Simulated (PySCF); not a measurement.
# Pa⁷⁶⁺: ionisation energy

Pa⁷⁶⁺ [Ne] 3s2 3p3 (4S) → Pa⁷⁷⁺ [Ne] 3s2 3p2 (3P), as a difference of total energies. All numbers are calculated (PySCF 2.14, scalar relativity by spin-free X2C-1e, in an uncontracted even-tempered set (16 s from 27 bohr⁻², ratio 2.5; 13 p from 35 bohr⁻², ratio 2.5; 4 d from 130 bohr⁻², ratio 2.7; 4 f from 200 bohr⁻², ratio 2.7)). Correlated levels: outer shells: 1s2 frozen; virtual orbitals above 40 to 60 times the deepest correlated orbital energy dropped. The calculations carry no spin-orbit coupling.

| method | ionisation energy (eV) |
| --- | --- |
| UHF | 10269.3 |
| LDA | 10267.7 |
| PBE | 10269.5 |
| PBE0 | 10269.8 |
| r2SCAN | 10271.7 |
| B97-3 | 10269.3 |
| MN15 | 10276.7 |
| MP2 (outer shells) | 10270.1 |
| SCS-MP2 (outer shells) | 10269.8 |

Spin-orbit coupling is strong in these open shells (close to jj coupling). The scalar numbers leave it out and a first-order estimate fails, so it can dominate the gap to the real levels.

The ground level that NIST lists for one species does not belong to the high-spin term computed here, so part of any gap is the choice of state.

Breit and QED terms and the two-electron picture change are absent.

For comparison: 9950 ± 110 eV (theoretical estimate listed by NIST; NIST Atomic Spectra Database, ionization energies).
